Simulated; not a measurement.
Ne II, configuration [He] 2s2 2p5. Method: scalar-relativistic Kohn-Sham, SCAN, spin-polarised, spherical densities, finite nucleus; open shells are filled with parallel spins first; meta-GGA in the generalised Kohn-Sham scheme; Fermi nuclear charge, rms radius 3.0055 fm; computed with a radial shooting solver on a logarithmic mesh with Libxc functionals.

Unscreened Slater integrals over Kohn-Sham orbitals (cm^-1). They are taken over the spin-up orbitals.

\begin{tabular}{lr}
integral & value \\ \hline
F0(2p,2p) & 233910 \\
F2(2p,2p) & 105290 \\
F0(2p,2s) & 232500 \\
G1(2p,2s) & 140540 \\
F0(2p,1s) & 336230 \\
G1(2p,1s) & 38733 \\
F0(2s,2s) & 233000 \\
F0(2s,1s) & 331300 \\
G0(2s,1s) & 24972 \\
F0(1s,1s) & 1309200 \\
\end{tabular}

Derived for the open shells (J is the average intra-shell exchange parameter used in DFT+U). 2p: J = F2/5 = 21060 cm^-1.

The run behind this took 0.12 s on one thread (processor not recorded).
